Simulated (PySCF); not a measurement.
Static response to an electric field

Compound: Au(CO)Cl, CAuClO (singlet state).
Cartesian coordinates in Å at the PBE0-D3(BJ)/def2-SVP level; atoms count from 1:
```
atom  x, y, z in Å
Au1   -0.010    0.009   -0.669
C2     0.004    0.001    1.230
O3     0.022   -0.015    2.361
Cl4   -0.016    0.005   -2.922
```

Level: CAM-B3LYP/def2-SVPD (PySCF), static field, nuclei fixed, core orbitals frozen in the response. The polarisability tensor in these axes (au):

```
x   42.55  0.00  0.32
y    0.00 42.55 -0.15
z    0.32 -0.15 94.01
```

**Question.** Diagonalise the tensor; give its mean and Δα, where Δα² is half the sum of the squared differences of the eigenvalues.

**Answer.** Principal values 42.55, 42.55 and 94.01 au; mean 59.71 au = 8.85 Å³ = 9.84 × 10⁻⁴⁰ C²·m²/J; Δα = 51.46 au (86 % of the mean).

**Question.** What is the dipole moment, and where does it point?

**Answer.** (0.01, 0.01, 4.39) D, 4.39 D in size, pointing from the negative to the positive side. Measured along this direction, the outermost atoms are Cl4 at the negative end and O3 at the positive end.

**Question.** In TDDFT the mean static polarisability is Σ f/ω² over all singlet excitations (ω in hartree). How much of it do the 10 lowest give? Their energies (eV) and oscillator strengths: 5.07, 0.0000; 5.14, 0.0000; 5.14, 0.0000; 5.41, 0.0382; 5.41, 0.0382; 5.99, 0.3016; 6.21, 0.0000; 6.21, 0.0000; 6.40, 0.0143; 6.40, 0.0144.

**Answer.** They add up to 8.67 au, 14.5 % of the 59.71 au; the largest single term is 6.22 au, from the state at 5.99 eV. Terms in order: 0.00, 0.00, 0.00, 0.97, 0.97, 6.22, 0.00, 0.00, 0.26, 0.26 au. Higher excitations give the rest. The strengths listed sum to 0.407.

**Question.** Refractivity n − 1 of an ideal gas of it at 273.15 K and 1 atm, from the electronic α?

**Answer.** N = p/kT = 2.6868 × 10¹⁹ cm⁻³, so n − 1 = 2π × N × 8.85 × 10⁻²⁴ cm³ = 1494 × 10⁻⁶ at long wavelengths.

**Question.** In a dilute gas of rigid molecules at 350 K, how does the orientational term μ²/3kT compare with the electronic polarisability?

**Answer.** In Gaussian units μ²/3kT = 132.67 Å³ against 8.85 Å³, a ratio of 15.00; the Debye molar polarisation (4π/3)N_A(α + μ²/3kT) is 357.0 cm³/mol, leaving out the vibrational part.

**Question.** What depolarisation ratio follows for Rayleigh scattering of linearly polarised light, taking the static tensor?

**Answer.** ρ = 3Δα²/(45ᾱ² + 4Δα²) = 7943.5/(160414 + 10591.3) = 0.0465.

**Question.** Find the Langevin capture rate constant for H3+ (3.023 u) meeting this molecule (259.930 u), k = 2.342 × 10⁻⁹ cm³/s × √(α in Å³ / reduced mass in u).

**Answer.** The reduced mass is 2.99 u, so k = 4.03 × 10⁻⁹ cm³/s. The formula leaves out the permanent dipole, which adds to the capture rate.

Geometry: PBE0-D3(BJ)/def2-SVP; no solvent, vibrations or thermal averaging. Atoms past krypton carry effective core potentials; spin–orbit coupling is left out.

These values come from a run that also computed excited states. Hardware: one thread, x86-64 server, no GPU, shared host. Cost: 8.4 s.
